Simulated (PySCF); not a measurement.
Family: (BN)n rings. All species are isolated molecules in the gas phase. Each species was relaxed from one start; no search for lower structures was made at this level. Multiplicities of some members were assumed.

The four lowest singlet excitations (Tamm–Dancoff). Calculation: PySCF with PBE-D3(BJ)/def2-SVP // CAM-B3LYP-D3(BJ)/def2-SVP. Excitations are Tamm–Dancoff values on a coarser integration grid. The basis has no diffuse functions, so Rydberg states are missing or too high.

```json
[
 {"state": "S1", "energy (eV)": "4.15", "wavelength (nm)": "299", "oscillator strength": "0.000"},
 {"state": "S2", "energy (eV)": "4.55", "wavelength (nm)": "273", "oscillator strength": "0.000"},
 {"state": "S3", "energy (eV)": "4.99", "wavelength (nm)": "249", "oscillator strength": "0.000"},
 {"state": "S4", "energy (eV)": "5.20", "wavelength (nm)": "238", "oscillator strength": "0.053"}
]
```

### Question
Which member gives these states?
A. cyclo-B8N8
B. cyclo-B10N10
C. cyclo-B11N11
D. cyclo-B9N9

### Answer
A, cyclo-B8N8
